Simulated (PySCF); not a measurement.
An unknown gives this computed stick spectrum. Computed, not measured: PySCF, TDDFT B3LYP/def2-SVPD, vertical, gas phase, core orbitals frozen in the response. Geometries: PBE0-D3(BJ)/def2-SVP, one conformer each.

```tsv
state	E (eV)	λ (nm)	f
S1	5.65	219.6	0.0073
S2	5.68	218.3	0.012
S3	5.94	208.6	0.0017
S4	5.98	207.4	0.0038
S5	6.24	198.6	0.0008
S6	6.25	198.3	0.015
S7	6.32	196.2	0.0021
S8	6.38	194.2	0.0019
S9	6.41	193.4	0.0001
S10	6.45	192.2	0.0008
```

Orbital energies (eV): HOMO-3 -8.17, HOMO-2 -7.04, HOMO-1 -6.49, HOMO -6.44, LUMO 0.04, LUMO+1 0.24, LUMO+2 0.72.

**Question.** Which candidate is it? All have the formula C6H11NSi2.
A. `N#C/C=C/C[SiH2]/C=C/[SiH3]`
B. `[SiH3]N[SiH2]C1=CC=CC=C1`
C. `[SiH3]N([SiH3])[C@@]12[C@@H]3[C@H]4[C@@H]3[C@@H]1[C@H]42`
D. `CC#CC#CCN([SiH3])[SiH3]`
E. `C(=C\[SiH3])/[SiH2]C/C=C\C#N`

**Answer.** C. Its S1, at 5.65 eV, is the highest among the candidates; the nearest of the others has S1 at 5.22 eV. S1 is HOMO-1→LUMO (84%), HOMO→LUMO (9%). Löwdin shares by element: HOMO carbon 62% or more (atoms not listed hold the other 38%); LUMO silicon 45%, nitrogen 7%, hydrogen 6% or more (atoms not listed hold the other 41%). At the same level the other candidates give, for their lowest levels:
- `[SiH3]N[SiH2]c1ccccc1`: 5.22 eV (f 0.002); 5.44 eV (f 0.023); 5.83 eV (f 0.062); 5.85 eV (f 0.015); 6.08 eV (f 0.008); T1 4.05 eV; HOMO -7.09, LUMO -0.95 eV
- `CC#CC#CCN([SiH3])[SiH3]`: 4.50 eV (f 0.000); 4.69 eV (f 0.005); 4.75 eV (f 0.000); 5.44 eV (f 0.047); 5.77 eV (f 0.001); T1 3.74 eV; HOMO -6.68, LUMO -0.81 eV
- `N#C/C=C\C[SiH2]/C=C/[SiH3]`: 5.21 eV (f 0.058); 5.29 eV (f 0.014); 5.56 eV (f 0.067); 5.61 eV (f 0.037); 5.78 eV (f 0.016); T1 3.55 eV; HOMO -7.43, LUMO -1.72 eV
- `N#C/C=C/C[SiH2]/C=C/[SiH3]`: 5.12 eV (f 0.057); 5.48 eV (f 0.207); 5.66 eV (f 0.048); 5.69 eV (f 0.049); 6.11 eV (f 0.016); T1 3.53 eV; HOMO -7.40, LUMO -1.71 eV

Shape of the structure used: `[SiH3:1][N:2]([SiH3:3])[C@@:4]12[C@@H:5]3[C@H:6]4[C@@H:7]3[C@@H:8]1[C@@H:9]24`: Si1–N2–C4–C5 88°.
Triplets come from the Tamm–Dancoff approximation.

Cost: 5 timed runs behind this (TDDFT B3LYP/def2-SVPD; inputs of 20 atoms) needed 7.2 to 8.8 min of wall time each (median 7.8 min), on one thread of Arm Neoverse V1. The hosts were shared, so the times are rough.
